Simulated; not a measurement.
Results of a calculation; reference values are marked as such.
Numerical settings for neutral roentgenium, [Rn] 5f14 6d10 7s1. Level of theory: Dirac Kohn-Sham, PBE, spin-unpolarised, spherical densities, point nucleus (a radial shooting solver on a logarithmic mesh with Libxc functionals). The defaults (mesh step 0.008 in ln r, mesh end at 40 bohr or more with all orbitals vanishing there, Anderson mixing 0.5 over 9 steps, residual threshold near 1e-9 with the energy settled to 1e-9 hartree or 1e-11 of itself, here a cap of 100 iterations) give E = -46346.539 hartree and 6d5/2 at -5.417 eV in 15 iterations. Times are rough (one thread of a shared host). Changes against that run (0 stands for a change within the tolerance of the run):

setting                     iterations         converged  E (mhartree)  e(6d5/2) (meV)  CPU (s)
mesh step in ln r 0.02              15               yes       +0.0037               0     0.09
mesh step in ln r 0.05              15               yes         +1.17         -0.0349     0.04
mesh step in ln r 0.08               2                no      diverged               -     0.06
mesh end (bohr) 3                   14  level above zero     +2.29e+03       +1.77e+04     0.16
mesh end (bohr) 12                  15               yes      +0.00406          +0.548     0.18
residual threshold 1e-13            23               yes             0               0     0.25
residual threshold 0.01             10               yes             0           -2.05     0.15
mixing 1                            14               yes             0               0     0.19
linear mixing, mixing 1            100                no     +1.14e+06       +5.43e+03      5.5
linear mixing, mixing 0.05         100                no       +0.0641           -24.8      1.2
mixing history 20                   20               yes             0               0     0.24
iteration cap 5                      5                no        +0.948            -330     0.09

Settled on a wrong energy, with an occupied level pushed above zero by the early mesh end: mesh end (bohr) 3 (+2.29 hartree). Apart from these: settings that end as converged yet miss the energy by more than 1 mhartree: mesh step in ln r 0.05 (+0.00117 hartree). A mesh that ends early acts as a hard wall.

Hardware for the timed runs behind this: one thread of Intel Xeon 6975P-C. The machines were shared with other jobs.
